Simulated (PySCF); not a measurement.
Excitation energy of Np⁺ by level of theory

Np⁺ [Rn] 5f4 6d1 7s1 (high-spin determinant) → Np⁺ [Rn] 5f5 7s1 (high-spin determinant), as a difference of total energies. All numbers are calculated (PySCF 2.14, scalar relativity by spin-free X2C-1e, in cc-pVDZ-X2C). Correlated levels: valence: [Xe] 4f14 5d10 frozen. The calculations carry no spin-orbit coupling.

| method | excitation energy (eV) |
| --- | --- |
| UHF | 0.776 |
| MP2 (valence) | -0.480 |
| SCS-MP2 (valence) | -0.058 |
| CCSD (valence) | -0.187 |
| CCSD(T) (valence) | -0.242 |

**Question.** How much does correlation contribute at CCSD(T) (valence)?

**Answer.** -0.242 − (0.776) = -1.018 eV, measured against UHF.

A first-order spin-orbit estimate (lowest level to lowest level, LS coupling) adds 0.467 eV.

One determinant can mix LS terms or lose the atom's symmetry, so its energy needn't be that of a pure term.
